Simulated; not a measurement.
Q: These are the eigenvalues of the occupied orbitals of an atom or ion with whole-number occupations (hartree). All-electron calculation, Dirac Kohn-Sham, PBE, spin-unpolarised, spherical densities, point nucleus. Program: a radial shooting solver on a logarithmic mesh with Libxc functionals.

| orbital | eigenvalue |
|---|---|
| 1s1/2 | -4036.363 |
| 2s1/2 | -748.1514 |
| 2p1/2 | -720.7466 |
| 2p3/2 | -594.5144 |
| 3s1/2 | -187.9359 |
| 3p1/2 | -175.5298 |
| 3p3/2 | -146.6156 |
| 3d3/2 | -126.8877 |
| 3d5/2 | -120.9581 |
| 4s1/2 | -47.72217 |
| 4p1/2 | -42.17893 |
| 4p3/2 | -34.72789 |
| 4d3/2 | -25.87440 |
| 4d5/2 | -24.49714 |
| 4f5/2 | -12.88464 |
| 4f7/2 | -12.53359 |
| 5s1/2 | -11.00395 |
| 5p1/2 | -8.89824 |
| 5p3/2 | -7.19518 |
| 5d3/2 | -4.12709 |
| 5d5/2 | -3.87802 |
| 6s1/2 | -2.38105 |
| 6p1/2 | -1.78179 |
| 6p3/2 | -1.49761 |
| 5f5/2 | -0.83847 |

Which element is it, and in what charge state? The configuration may be excited. Open shells, if any, fill j = l - 1/2 first.

A: Z = 90, thorium, charge +3: Th3+ in [Rn] 5f1. The list shows which subshells hold electrons but not how many an open one holds; the 1s level, -4036.4 hartree, gives Z - s = 89.8 by -(Z - s)^2/2, which with screening and relativity narrows Z to a few neighbours, and the depths of the outer levels then fix element, charge and occupations together.

Run time: the calculation behind this took 0.23 s of wall time on one thread (processor not recorded).
